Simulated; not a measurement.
Reactions of `C[SiH](O)Cl`.

Calculated with an electronic-structure code (gas phase, PBE0-D4/def2-TZVP geometries, no zero-point term in ΔE). CCSD(T)/CBS adds triple-zeta CCSD(T) − MP2 to the extrapolated MP2 energy (def2 sets, frozen cores). This one scheme is used for every species. DFT in def2-TZVPP. B3LYP here is the variant with VWN-RPA as its local correlation; programs differ in this. No spin–orbit coupling; open shells (•) take unrestricted orbitals. Elements past krypton have def2 core potentials. For Br, Ga, Sn outer-core shells are correlated without core-valence functions, which leaves a few kJ/mol of doubt a bond. Scalar relativity is left out up to krypton. Each species was taken in one conformer, which may not be the lowest.

```csv
reaction,PBE0-D4 (kJ/mol),B3LYP-D4 (kJ/mol),ωB97M-V (kJ/mol),CCSD(T)/CBS(def2) (kJ/mol)
`C[SiH](O)Cl` + `F[CH2][SnH2][Br]` → `C[SiH](Cl)CF` + `[OH][SnH2][Br]`,61,62,63,62
`C[SiH](O)Cl` + `N[SiH](O)Cl` → `O[Si@@H](Cl)N[Si@@H](O)Cl` + CH₄,-74,-81,-77,-77
`C[SiH](O)Cl` + `C[SiH](O)O` → `C[Si@@H](O)O[Si@H](O)Cl` + CH₄,-130,-142,-137,-136
`C[SiH](O)Cl` → `CO[SiH2]Cl`,107,100,107,107
`C[SiH](O)Cl` → `[OH]`• + `C[SiH]Cl`•,535,536,562,564
`C[SiH](O)Cl` → `OC([SiH3])Cl`,357,357,365,368
`C[SiH](O)Cl` + `NC(=O)[SiH2]F` → `C[SiH](O)C(N)=O` + `F[SiH2]Cl`,3,5,3,3
`C[SiH](O)Cl` + NH₃ → `C[SiH](N)O` + HCl,53,49,50,49
`C[SiH](O)Cl` + `S[SiH2]Cl` → `C[SiH](Cl)S[SiH2]Cl` + H₂O,24,33,36,30
`C[SiH](O)Cl` + `[OH][Ga]([SH])[SH]` → `C[Si](O)(S)Cl` + `[OH][GaH][SH]`,12,14,11,16
```

Largest T1 diagnostic: 0.015, for `NC(=O)[SiH2]F`.

Wall times of runs on species here (2 to 14 atoms): PBE0-D4/def2-TZVPP single point (25 runs), 0.2 to 9.5 s each on 2 to 4 threads, plus one NVIDIA H100 GPU for 4 of the runs; PBE0-D4/def2-TZVP vibrational analysis (19 runs), 0.8 s to 3.2 min each on 2 to 4 threads. They ran on various AMD EPYC, Arm Neoverse and Intel Xeon processors (where recorded). Some hosts and some GPUs were shared with other jobs. The program was a development build.
